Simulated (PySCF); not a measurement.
Substituent effects on chemical shifts

Parent skeleton `[CH3:1][C:2](=[O:3])[O:4][SiH3:5]`; one hydrogen on atom 5 is replaced by X. Hydrogens on one atom are averaged.

Computed data (PySCF 2.14): σ from GIAO-PBE0/pcSseg-1, geometry: PBE0-D3(BJ)/def2-SVP. No solvent, relativity neglected, averaged over atoms made equivalent by symmetry, fast rotation or ring inversion, a single conformation.

Referencing at the same level of theory: $^{13}$C and $^{29}$Si and $^{1}$H vs TMS; $^{17}$O vs H2O.

Parent (X = H): C1 22.2, C2 177.9, O3 471.2, O4 201.7, Si5 -34.2, H(C1) 2.07, H(Si5) 4.74 ppm. Effects are Δδ = δ(X) − δ(H), positive for deshielding.

**Question.** Give Δδ (ppm) for X = NHSiH3, NMe2, vinyl.

**Answer.** 
```
     X                SMILES    C1    C2    O3     O4    Si5  H(C1)  H(Si5)
NHSiH3  CC(=O)O[SiH2]N[SiH3]  +0.5  -0.4  +5.2  +36.2  +10.4  -0.07   +0.30
  NMe2    CC(=O)O[SiH2]N(C)C  +0.6  -0.7  +4.7  +33.6  +15.7  -0.12   +0.18
 vinyl      C=C[SiH2]OC(C)=O  +0.3  -1.7  +2.8   -1.6   +9.5  +0.02   +0.43
```

**Question.** Which position responds most, and to which substituents?

**Answer.** O4: from -1.6 ppm with vinyl to +36.2 ppm with NHSiH3.

Unscaled 17O shifts of doubly bonded oxygen tend to come out too high, by tens of ppm or more. Experimental scales use liquid or dissolved standards, which lie at an offset from isolated H2O (liquid H2O: subtract about 36 ppm).

Run times: 4 timed runs behind this (PBE0/pcSseg-1 NMR shielding; inputs of 11 to 19 atoms) needed 11 to 83 s of wall time each, on one thread of various Arm Neoverse and Intel Xeon processors. The hosts were shared with other jobs, which can slow a run.
